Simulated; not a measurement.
The numbers below are computed, except where a source is named.
Pa13+, configuration [Xe] 4f14 5d9 6p1 (not the ground configuration).

Level of theory: scalar-relativistic Kohn-Sham, PBEsol, spin-unpolarised, spherical densities, point nucleus (a radial shooting solver on a logarithmic mesh with Libxc functionals).

Energy parts (eV):
total: -738854.07
kinetic: 866243.48
electron-nucleus: -1851723.27
Hartree: 258826.42
exchange-correlation: -12200.70

Orbitals (lengths in bohr, moments of r in powers of bohr; r(max) is where P^2 peaks):
| orbital | occ. | eigenvalue (eV) | <r^4> | r(max) |
|---|---|---|---|---|
| 1s | 2 | -113232.7 | 2.070e-07 | 0.008276 |
| 2s | 2 | -21256.54 | 0.00002852 | 0.04909 |
| 2p | 6 | -17751.54 | 0.00002574 | 0.04185 |
| 3s | 2 | -5504.341 | 0.001007 | 0.1389 |
| 3p | 6 | -4529.116 | 0.001194 | 0.1414 |
| 3d | 10 | -3671.419 | 0.0009205 | 0.1155 |
| 4s | 2 | -1547.907 | 0.02046 | 0.3094 |
| 4p | 6 | -1229.042 | 0.02830 | 0.3303 |
| 4d | 10 | -904.2573 | 0.03562 | 0.3335 |
| 4f | 14 | -558.3417 | 0.04147 | 0.2901 |
| 5s | 2 | -498.3955 | 0.3587 | 0.6430 |
| 5p | 6 | -398.3655 | 0.5653 | 0.7121 |
| 5d | 9 | -290.4194 | 1.008 | 0.7987 |
| 6p | 1 | -186.3169 | 7.536 | 1.431 |

The highest occupied level is 6p at -186.32 eV. The density falls to 0.001 e/bohr^3 at r = 2.47 bohr.

The calculation behind this needed 0.22 s on one thread (processor not recorded).
